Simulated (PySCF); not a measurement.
Geometry:
```tsv
atom	x (Å)	y (Å)	z (Å)
Ru1	0.115	-0.009	0.107
Cl2	0.115	-0.012	2.508
C3	0.217	-0.007	-1.795
O4	0.301	-0.005	-2.928
Cl5	2.516	-0.035	0.052
C6	-1.784	0.010	0.248
O7	-2.915	0.023	0.354
C8	0.318	1.936	0.292
O9	0.494	3.039	0.457
C10	0.282	-1.960	0.287
O11	0.438	-3.066	0.449
```

Theoretical values (PySCF 2.14): shielding tensors at PBE0/pcSseg-1 (def2-TZVP on Ru) (GIAO), structure optimised with PBE0-D3(BJ)/def2-SVP. Averaged over atoms made equivalent by symmetry, fast rotation or ring inversion, a single conformation, no solvent model, scalar relativity only through the core potential.

Scale: TMS for ¹³C (184.41 ppm); HCl for ³⁵Cl (943.27 ppm); ¹⁷O (334.56 ppm) against H2O (reference shieldings calculated alike).

| atoms | nucleus | count | δ (ppm) |
| --- | --- | --- | --- |
| C3/C6 | ¹³C | 2 | 205.3 |
| O4/O7 | ¹⁷O | 2 | ? |
| C8/C10 | ¹³C | 2 | 206.0 |
| Cl2/Cl5 | ³⁵Cl | 2 | ? |
| O9/O11 | ¹⁷O | 2 | 424.8 |

Task: Complete the table.

Result: 
- Cl2/Cl5: -292 ppm, chlorine bonded to Ru
- O4/O7: 409.6 ppm, oxygen bonded to C

Ru is described by an effective core potential, so it has no shielding of its own here; spin–orbit effects on the atoms bonded to it, which can be large, are absent, and the values of these neighbours are rough. Shifts are as computed, not scaled to solution data. Of 1309 compounds with measured shifts, 239 miss one by over three times the rms of a fit or turn the order of signals round; such compounds aren't used in these exercises. Unscaled 17O shifts of doubly bonded oxygen tend to come out too high, by tens of ppm or more. Experimental scales use liquid or dissolved standards, which lie at an offset from isolated H2O (liquid H2O: subtract about 36 ppm).

Time and hardware: the PBE0/pcSseg-1 Ru:def2-TZVP NMR shielding run behind this (11 atoms in its input) took 2.5 min (wall time) on one thread of Intel Xeon at 2.5 GHz, with a peak memory of 1.3 GiB. The host was shared with other jobs.
